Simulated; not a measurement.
Reactions of `CBBN`.

Program: an electronic-structure code. Geometries: PBE0-D4/def2-TZVP. ΔE: electronic, gas phase. CBS: MP2 limit from def2 TZ/QZ plus the TZ coupled-cluster correction, frozen cores. This one scheme is used for every species. Functionals use def2-TZVPP. def2 core potentials past Kr. For Ge, In, Ta outer-core shells are correlated without core-valence functions, which leaves a few kJ/mol of doubt a bond. Scalar relativity is left out up to krypton. Each species was taken in one conformer, which may not be the lowest.

```json
{"reaction": "`CBBN` + `N=CO` → `N=C(O)BN` + `BC`", "CCSD(T)/CBS(def2) (kcal/mol)": "?"}
{"reaction": "`CBBN` + `CCO` → `CBOCC` + `BN`", "CCSD(T)/CBS(def2) (kcal/mol)": "-43.5"}
{"reaction": "`CBBN` + `CCS` → `CBSCC` + `BN`", "CCSD(T)/CBS(def2) (kcal/mol)": "-31.2"}
{"reaction": "`CBBN` + `[NH2][InH2]` → `CB[BH][InH][NH2]` + NH₃", "CCSD(T)/CBS(def2) (kcal/mol)": "25.0"}
{"reaction": "`CBBN` + `OCF` → `NBOCF` + `BC`", "CCSD(T)/CBS(def2) (kcal/mol)": "-32.6"}
{"reaction": "`CBBN` + `[SH][GeH3]` → `NB[S][GeH3]` + `BC`", "CCSD(T)/CBS(def2) (kcal/mol)": "?"}
{"reaction": "`CBBN` + `[NH]=[Ta]([F])([F])[F]` → `C[N]=[Ta]([F])([F])[F]` + `BBN`", "CCSD(T)/CBS(def2) (kcal/mol)": "14.3"}
{"reaction": "`CBBN` + `O[SiH3]` → `CB[SiH2]O` + `BN`", "CCSD(T)/CBS(def2) (kcal/mol)": "?"}
{"reaction": "`CBBN` + `CC[Si]O` → `CC(C)[Si]O` + `BBN`", "CCSD(T)/CBS(def2) (kcal/mol)": "12.2"}
{"reaction": "`CBBN` + `N[SiH](O)F` → `CBO[SiH](N)F` + `BN`", "CCSD(T)/CBS(def2) (kcal/mol)": "-39.8"}
```

Question: Fill in the missing values. (An estimate is asked.)

Answer: Computed: `CBBN` + `N=CO` → `N=C(O)BN` + `BC`: -10.3 kcal/mol; `CBBN` + `[SH][GeH3]` → `NB[S][GeH3]` + `BC`: -22.2 kcal/mol; `CBBN` + `O[SiH3]` → `CB[SiH2]O` + `BN`: -0.5 kcal/mol.

Largest T1 diagnostic: 0.019, for `[NH]=[Ta]([F])([F])[F]`.

Wall times of runs on species here (4 to 14 atoms): PBE0-D4/def2-TZVPP single point (25 runs), 0.46 to 4.7 s each on 2 to 4 threads, plus one NVIDIA H100 GPU for one of the runs; PBE0-D4/def2-TZVP vibrational analysis (22 runs), 7.5 s to 5 min each on 2 to 4 threads. They ran on various AMD EPYC, Arm Neoverse and Intel Xeon processors (where recorded). Some hosts and some GPUs were shared with other jobs. The program was a development build.
